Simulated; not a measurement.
Computed with an electronic-structure code on PBE0-D4/def2-TZVP structures; ΔE is electronic, products minus reactants. CCSD(T)/CBS is the MP2 limit (def2-TZVPP, def2-QZVPP) plus CCSD(T) − MP2 in def2-TZVPP, frozen cores. DFT in def2-TZVPP. B3LYP here is the variant with VWN-RPA as its local correlation; programs differ in this. Scalar relativity is left out up to krypton. One conformer a species, not always the lowest.

`O[SiH2][CH2][ZnH]` + `OC(O)F` → `O[SiH2]OC(O)F` + `[CH3][ZnH]`  (ligand exchange at the Si–C bond)

```json
{"level": "PBE-D4", "ΔE (kJ/mol)": "-79.8", "difference from CCSD(T)/CBS": "7.6"}
{"level": "r2SCAN-D4", "ΔE (kJ/mol)": "-87.9", "difference from CCSD(T)/CBS": "-0.5"}
{"level": "PBE0-D4", "ΔE (kJ/mol)": "-79.9", "difference from CCSD(T)/CBS": "7.5"}
{"level": "B3LYP-D4", "ΔE (kJ/mol)": "-93.8", "difference from CCSD(T)/CBS": "-6.4"}
{"level": "ωB97X-V", "ΔE (kJ/mol)": "-89.3", "difference from CCSD(T)/CBS": "-1.9"}
{"level": "ωB97M-V", "ΔE (kJ/mol)": "-88.0", "difference from CCSD(T)/CBS": "-0.6"}
{"level": "B2PLYP", "ΔE (kJ/mol)": "-94.3", "difference from CCSD(T)/CBS": "-6.9"}
{"level": "PBE", "ΔE (kJ/mol)": "-80.9", "difference from CCSD(T)/CBS": "6.5"}
{"level": "r2SCAN", "ΔE (kJ/mol)": "-87.9", "difference from CCSD(T)/CBS": "-0.5"}
{"level": "PBE0", "ΔE (kJ/mol)": "-80.7", "difference from CCSD(T)/CBS": "6.7"}
{"level": "B3LYP", "ΔE (kJ/mol)": "-95.8", "difference from CCSD(T)/CBS": "-8.4"}
{"level": "HF/def2-TZVPP", "ΔE (kJ/mol)": "-101.1", "difference from CCSD(T)/CBS": "-13.7"}
{"level": "MP2/def2-TZVPP", "ΔE (kJ/mol)": "-89.0", "difference from CCSD(T)/CBS": "-1.6"}
{"level": "SCS-MP2/def2-TZVPP", "ΔE (kJ/mol)": "-92.2", "difference from CCSD(T)/CBS": "-4.8"}
{"level": "CCSD/def2-TZVPP", "ΔE (kJ/mol)": "-89.0", "difference from CCSD(T)/CBS": "-1.6"}
{"level": "CCSD(T)/def2-TZVPP", "ΔE (kJ/mol)": "-87.4", "difference from CCSD(T)/CBS": "0.0"}
{"level": "HF/def2-QZVPP", "ΔE (kJ/mol)": "-102.7", "difference from CCSD(T)/CBS": "-15.3"}
{"level": "MP2/def2-QZVPP", "ΔE (kJ/mol)": "-89.6", "difference from CCSD(T)/CBS": "-2.2"}
{"level": "SCS-MP2/def2-QZVPP", "ΔE (kJ/mol)": "-92.8", "difference from CCSD(T)/CBS": "-5.4"}
{"level": "HF/CBS(def2)", "ΔE (kJ/mol)": "-102.9", "difference from CCSD(T)/CBS": "-15.5"}
{"level": "MP2/CBS(def2)", "ΔE (kJ/mol)": "-89.0", "difference from CCSD(T)/CBS": "-1.6"}
{"level": "CCSD/CBS(def2)", "ΔE (kJ/mol)": "-89.0", "difference from CCSD(T)/CBS": "-1.6"}
{"level": "CCSD(T)/CBS", "ΔE (kJ/mol)": "-87.4", "difference from CCSD(T)/CBS": "0"}
```

Largest T1 diagnostic among the species: 0.014.

In def2-TZVPP, CCSD(T) changes the Hartree–Fock value by +13.7 kJ/mol (the triples alone add +1.7 kJ/mol) and MP2 changes it by +12.1 kJ/mol.

CCSD(T)/CBS has its own doubt, a few kJ/mol, so smaller differences from it don't rank the levels.

Wall-clock times of runs on species here (6 to 11 atoms): PBE-D4/def2-TZVPP single point (4 runs), 0.9 to 3.5 s each; B3LYP-D4/def2-TZVPP single point (4 runs), 1.4 to 6.5 s each; B97M-V/def2-TZVPP single point (2 runs), 3.1 to 7 s each; wB97M-V/def2-TZVPP single point (4 runs), 3.4 to 15 s each; PBE0-D4/def2-TZVP relaxation (4 runs), 3.7 to 54 s each; CCSD(T)/def2-TZVPP single point (2 runs), 44 s to 5.9 min each. They ran on 2 to 4 threads of Arm Neoverse V1 or Arm Neoverse V2. The hosts were shared, so the times are rough. The program was a development build.
